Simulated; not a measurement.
The structure below was handed to an optimiser as a first guess. PtO, multiplicity 3.

```xyz
2

Pt    -0.0142    -0.0203    -0.9298
O      0.0142     0.0203     0.9298
```
Charge 0, spin multiplicity 3.

The numbers are results of CAM-B3LYP/def2-TZVP with def2 ECPs, unrestricted, not measurements.

After 5 energy evaluations the energy has fallen by 6.82 kcal/mol and the intended bonds are there. The end point (C∞v): minimum.

Final geometry:
Bonds (Å): Pt1–O2 1.723.

No other multiplicity that converged ends lower. At the end point <S²> = 2.01. Spin–orbit coupling is left out, which matters for heavy atoms. Bonds are judged by distance (1.2 times the sum of covalent radii, 1.32 for bridging hydrogen, 1.5 where pieces are held stiffly; atoms across a flat four-ring of two O, N, S or halogen bridges, and doubly bridged s-block atoms, are not joined).
